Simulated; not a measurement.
C2H5FSi can be A, `F[SiH]1CC1`, or B, `C=C(F)[SiH3]`.

Isolated molecules relaxed with PBE0-D4/def2-TZVP; ΔE leaves out vibrations. CCSD(T)/CBS adds triple-zeta CCSD(T) − MP2 to the extrapolated MP2 energy (def2 sets, frozen cores). DFT in def2-TZVPP. B3LYP here is the variant with VWN-RPA as its local correlation; programs differ in this.

A:

```xyz
9

F    -1.020    0.333    2.084
Si   -0.611    0.659    0.576
C    -0.319   -0.706   -0.592
C     0.971    0.041   -0.079
H    -1.203    1.949    0.183
H    -0.416   -1.734   -0.256
H    -0.549   -0.594   -1.647
H     1.622   -0.554    0.554
H     1.524    0.607   -0.823
```

B:

```xyz
9

C     1.243    0.313    0.917
C     0.096    0.590    0.318
F    -0.463    1.810    0.500
Si   -0.891   -0.550   -0.799
H     1.744    1.038    1.548
H     1.699   -0.658    0.778
H    -0.152   -1.833   -0.895
H    -2.241   -0.773   -0.223
H    -1.035    0.064   -2.143
```

(1) Which isomer does CCSD(T)/CBS put lower? Give the gap. (Best estimate.)

(2) Give E(B) − E(A) in kJ/mol with B3LYP, HF/def2-TZVPP, LDA (SPW92), r2SCAN-D4, B2PLYP, CCSD(T)/def2-TZVPP, PBE-D4. (An estimate is asked.)

(3) Does the order hold for the free energy at 298.15 K (harmonic terms from PBE0-D4)? (Estimate.)

Largest T1 diagnostic: 0.013.

Results:

(1) The program gave: A, by 167.8 kJ/mol.

(2) The program gave: B3LYP 150.3, HF/def2-TZVPP 143.4, LDA (SPW92) 173.3, r2SCAN-D4 169.1, B2PLYP 160.4, CCSD(T)/def2-TZVPP 162.2, PBE-D4 158.7. None reverses the order clearly.

(3) The program gave: Yes: G(B) − G(A) = +151.6 kJ/mol.

Leaving LDA and LC-ωPBE aside and taking each functional with its dispersion term where it has one, the values, not all of them listed here, spread over 42.3 kJ/mol, from BLYP-D4 to PBE-QIDH. LDA lies +14.4 kJ/mol from PBE without D4. At CCSD(T), def2-SVP lies −37.3 kJ/mol from the extrapolated value and def2-TZVPP −5.6 kJ/mol.

Wall times of runs on species here (9 atoms): BLYP-D4/def2-TZVPP single point (2 runs), 1.8 to 3 s each; LC-wPBE/def2-TZVPP single point (2 runs), 2.1 to 3.3 s each; PBE-D4/def2-TZVPP single point (2 runs), 2.2 to 3.6 s each; r2SCAN-D4/def2-TZVPP single point (2 runs), 4.2 to 5.5 s each; PBE0-D4/def2-TZVP relaxation (2 runs), 22 to 29 s each; PBE0-D4/def2-TZVP vibrational analysis (2 runs), 94 s to 2.2 min each. They ran on 2 threads of Arm Neoverse V2 or Intel Xeon Platinum 8259CL. The hosts were shared, so the times are rough. The program was a development build.
